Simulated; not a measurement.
Compare A (`[SiH3]OCCCl`) with its isomer B (`CO[SiH2]CCl`).

Isolated molecules relaxed with PBE0-D4/def2-TZVP; ΔE leaves out vibrations. CCSD(T)/CBS is the MP2 limit (def2-TZVPP, def2-QZVPP) plus CCSD(T) − MP2 in def2-TZVPP, frozen cores. Functionals use def2-TZVPP. B3LYP here is the variant with VWN-RPA as its local correlation; programs differ in this. One conformer a species, not always the lowest.

A:

Z-matrix (Å, degrees):
```
Si
O 1 1.647
H 1 1.480 2 106.2
H 1 1.489 2 110.6 3 -120.0
H 1 1.489 2 110.6 3 120.0
C 2 1.409 1 122.7 3 180.0
C 6 1.510 2 107.5 1 -179.5
H 6 1.097 2 111.1 1 -59.5
H 6 1.097 2 111.1 1 60.6
Cl 7 1.777 6 109.9 2 -179.9
H 7 1.089 6 110.9 2 60.9
H 7 1.089 6 110.9 2 -60.8
```

B:

Z-matrix (Å, degrees):
```
C
O 1 1.411
H 1 1.096 2 111.6
H 1 1.092 2 108.2 3 119.5
H 1 1.093 2 110.8 3 -121.0
Si 2 1.634 1 125.6 3 35.5
C 6 1.880 2 112.5 1 78.7
H 6 1.488 2 110.7 1 -41.9
H 6 1.484 2 106.5 1 -163.3
Cl 7 1.789 6 110.0 2 -64.6
H 7 1.091 6 111.9 2 54.7
H 7 1.092 6 111.5 2 176.2
```

Problem. Which is lower in electronic energy at CCSD(T)/CBS, and by how much? (Estimate.)

Solution. The program gave: B, by 5.1 kcal/mol.

Problem. Give E(B) − E(A) in kcal/mol with B2PLYP, CCSD/def2-TZVPP, MP2/def2-TZVPP, HF/def2-TZVPP, CCSD(T)/def2-TZVPP, ωB97M-V, B3LYP. (Estimate.)

Solution. Computed: B2PLYP -4.8, CCSD/def2-TZVPP -4.4, MP2/def2-TZVPP -4.8, HF/def2-TZVPP -3.1, CCSD(T)/def2-TZVPP -4.5, ωB97M-V -5.6, B3LYP -4.9. None reverses the order clearly.

Largest T1 diagnostic: 0.010.

In def2-TZVPP, CCSD(T) changes the Hartree–Fock value by −1.4 kcal/mol (the triples alone add −0.2 kcal/mol) and MP2 changes it by −1.7 kcal/mol. The D4 term adds −1.0 kcal/mol with B3LYP and −0.5 kcal/mol with PBE0; it sums over pairs of atoms, weighted by their polarisabilities, and B3LYP, whose exchange is more repulsive, gets the larger term.

Wall-clock times of runs on species here (12 atoms): PBE0-D4/def2-TZVPP single point (2 runs), 3.3 to 3.4 s each; B97M-V/def2-TZVPP single point, 11 s; wB97M-V/def2-TZVPP single point (2 runs), 12 s each; PBE0-D4/def2-TZVP relaxation (2 runs), 24 to 41 s each; PBE0-D4/def2-TZVP vibrational analysis, 2.7 min; CCSD(T)/def2-TZVPP single point (2 runs), 3.3 min each. They ran on 4 threads of Arm Neoverse V2. The hosts were shared, and the program was a development build.
